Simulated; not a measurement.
The structure below was handed to an optimiser as a first guess. C2H9NSi (intended: SMILES CCN[SiH3]), torsions set: C1-C2-N3-Si4 = 180 deg, H5-C1-C2-N3 = 120 deg, C2-N3-Si4-H11 = 180 deg.

```xyz
13

C     -1.9224     0.4645    -0.1832
C     -0.4933     0.0319    -0.4890
N      0.3497     0.2154     0.6940
Si     2.0326    -0.2977     0.3226
H     -2.2252     1.2888    -0.8634
H     -2.6122    -0.3933    -0.3297
H     -2.0018     0.8109     0.8692
H     -0.4993    -1.0365    -0.8044
H     -0.1159     0.6560    -1.3300
H      0.0056    -0.4286     1.4432
H      2.8735    -0.1109     1.5141
H      2.5650     0.5164    -0.7805
H      2.0439    -1.7170    -0.0629
```
Charge 0, spin multiplicity 1.

Problem. Does this structure survive relaxation with PBE0/def2-TZVP, restricted, and what comes out?

Solution. After 21 energy evaluations the energy has fallen by 9.33 kcal/mol and the intended bonds are there. The end point (C1): minimum. The set torsions now read -152, 180, 175°.

Final geometry:
```xyz
13

C     -1.8704     0.5907    -0.1670
C     -0.5791    -0.0920    -0.5750
N      0.3275    -0.2533     0.5449
Si     2.0354    -0.3154     0.3877
H     -2.5370     0.7109    -1.0245
H     -2.4016    -0.0007     0.5849
H     -1.6684     1.5751     0.2602
H     -0.8111    -1.0524    -1.0591
H     -0.0715     0.5152    -1.3328
H     -0.0901    -0.7312     1.3290
H      2.6067    -0.3552     1.7590
H      2.4919     0.8997    -0.3400
H      2.5680    -1.4917    -0.3673
```

Bonds are judged by distance (1.2 times the sum of covalent radii, 1.32 for bridging hydrogen, 1.5 where pieces are held stiffly; atoms across a flat four-ring of two O, N, S or halogen bridges, and doubly bridged s-block atoms, are not joined).
